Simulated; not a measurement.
The numbers below are computed, except where a source is named.
Pa LXXIV, 18 electrons, occupied as [Ar].

Code: a radial shooting solver on a logarithmic mesh with Libxc functionals. Model: Dirac Kohn-Sham, PBE, spin-unpolarised, spherical densities, point nucleus.

Energy parts (eV):
| part | energy |
|---|---|
| total | -567340.39 |
| kinetic | 724424.17 |
| electron-nucleus | -1338779.89 |
| Hartree | 53508.87 |
| exchange-correlation | -6493.55 |

Orbitals (lengths in bohr, moments of r in powers of bohr; r(max) is where P^2 peaks):
| orbital | occ. | eigenvalue (eV) | <1/r> | <r> | r(max) | small-component weight |
|---|---|---|---|---|---|---|
| 1s1/2 | 2 | -119095.6 | 120.7 | 0.01386 | 0.008270 | 1.24e-01 |
| 2s1/2 | 2 | -27104.93 | 30.67 | 0.05699 | 0.04915 | 2.97e-02 |
| 2p1/2 | 2 | -26403.22 | 30.48 | 0.04623 | 0.03519 | 2.96e-02 |
| 2p3/2 | 4 | -22719.47 | 22.69 | 0.05606 | 0.04388 | 2.53e-02 |
| 3s1/2 | 2 | -10645.05 | 11.92 | 0.1411 | 0.1342 | 1.14e-02 |
| 3p1/2 | 2 | -10379.78 | 11.81 | 0.1317 | 0.1238 | 1.13e-02 |
| 3p3/2 | 4 | -9402.802 | 9.681 | 0.1467 | 0.1393 | 1.02e-02 |
| 3d3/2 | 0 | -9065.967 | 9.537 | 0.1249 | 0.1056 | 9.92e-03 |
| 3d5/2 | 0 | -8852.822 | 9.102 | 0.1294 | 0.1097 | 9.64e-03 |
| 4s1/2 | 0 | -5578.901 | 6.109 | 0.2676 | 0.2705 | 5.82e-03 |

The highest occupied level is 3p3/2 at -9402.8 eV. For comparison, the ionisation energy in NIST's Atomic Spectra Database is 9460 eV (theoretical). In exact Kohn-Sham theory the highest level is minus the ionisation energy, but local and semilocal functionals leave it too shallow, through self-interaction and a potential that decays too fast; potentials with the right tail come closer.

Run time: the run behind this took 0.07 s of wall time on one thread (processor not recorded).
